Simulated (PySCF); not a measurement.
Substituent chemical shifts

Parent skeleton `[CH3:1][SiH2:2][CH:3]=[C:4]([Cl:5])[CH:6]=[O:7]`; one hydrogen on atom 6 is replaced by X. Hydrogens on one atom are averaged.

Relativity neglected, one conformer, in vacuum, rapidly exchanging positions averaged. GFN2-xTB structure; σ from GIAO-PBE0/pcSseg-1; PySCF 2.14.

Referencing at the same level of theory: 13C and 29Si and 1H vs TMS; HCl for 35Cl; 17O against H2O.

Parent (X = H): C1 -7.8, Si2 -53.4, C3 159.5, C4 148.4, Cl5 258.0, C6 196.4, O7 667.9, H(C1) 0.31, H(Si2) 4.58 ppm. Effects are Δδ = δ(X) − δ(H), positive for deshielding.

Q: Order these by the shift of H(C1), most shielded first.
A. X = nPr
B. X = CH3
C. X = cPr

A: A (-0.25 ppm), B (-0.08 ppm), C (+0.06 ppm).

Q: Order these by the shift of C6, most shielded first.
A. X = C2H5
B. X = ethynyl
C. X = OCHO
D. X = nPr
E. X = OC2H5
F. X = CH3

A: C (-35.5 ppm), E (-29.1 ppm), B (-22.0 ppm), A (+3.0 ppm), F (+6.1 ppm), D (+9.9 ppm).

Unscaled 17O shifts of doubly bonded oxygen tend to come out too high, by tens of ppm or more. Experimental scales use liquid or dissolved standards, which lie at an offset from isolated H2O (liquid H2O: subtract about 36 ppm).

Time and hardware: 10 timed runs behind this (PBE0/pcSseg-1 NMR shielding; inputs of 14 to 23 atoms) needed 36 s to 2.1 min of wall time each (median 81 s), on one thread of Arm Neoverse N1 or Arm Neoverse V2. The hosts were shared, so the times are rough.
